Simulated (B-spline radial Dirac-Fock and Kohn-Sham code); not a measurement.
## Magnetic form factor of the 4d shell of Pa⁴⁷⁺

System: protactinium as Pa⁴⁷⁺ in the configuration [Kr] 4d8.

The computed values come from a radial finite-basis atomic code: configuration-average Dirac-Fock orbitals. ⟨j_K⟩ is the integral of the 4d radial density with the spherical Bessel function j_K(4πsr), s = sin θ/λ.

| s (Å⁻¹) | ⟨j0⟩ | ⟨j2⟩ | ⟨j4⟩ |
| --- | --- | --- | --- |
| 0 | 1.0000 | 0.0000 | 0.0000 |
| 0.05 | 0.9978 | 0.0009 | 0.0000 |
| 0.07 | 0.9958 | 0.0017 | 0.0000 |
| 0.09 | 0.9930 | 0.0028 | 0.0000 |
| 0.11 | 0.9896 | 0.0042 | 0.0000 |
| 0.13 | 0.9855 | 0.0058 | 0.0000 |
| 0.17 | 0.9753 | 0.0098 | 0.0000 |
| 0.21 | 0.9625 | 0.0149 | 0.0001 |
| 0.27 | 0.9386 | 0.0243 | 0.0002 |
| 0.33 | 0.9095 | 0.0355 | 0.0005 |
| 0.42 | 0.8571 | 0.0555 | 0.0012 |
| 0.53 | 0.7812 | 0.0835 | 0.0029 |
| 0.66 | 0.6794 | 0.1191 | 0.0065 |
| 0.83 | 0.5371 | 0.1643 | 0.0146 |
| 1.04 | 0.3660 | 0.2088 | 0.0302 |
| 1.3 | 0.1895 | 0.2351 | 0.0567 |

Radial moments of the shell: ⟨r²⟩ = 0.1174, ⟨r⁴⟩ = 0.02019, ⟨r⁶⟩ = 0.004570 in powers of bohr.
